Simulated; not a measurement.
Removal energies from the moscovium ion Mc4+, [Rn] 5f14 6d10 7s1, by Delta-SCF beside the eigenvalue of the level emptied. Calculated with a radial shooting solver on a logarithmic mesh with Libxc functionals: scalar-relativistic Kohn-Sham, BLYP, spin-polarised, spherical densities, finite nucleus; Fermi nuclear charge, rms radius of each element as measured or else 0.836 A^(1/3) + 0.57 fm. Open shells are filled with parallel spins first.

removed from,final configuration,Delta-SCF (eV),-eigenvalue (eV)
7s,[Rn] 5f14 6d10,60.129,54.584
6d,[Rn] 5f14 6d9 7s1,66.282,59.251
6p,[Hg] 5f14 6p5 6d10 7s1,132.63,124.35
5f,[Rn] 5f13 6d10 7s1,162.39,150.63

Cost: 5 timed runs behind this needed 0.48 to 0.5 s of wall time each (median 0.5 s), on one thread (processor not recorded).
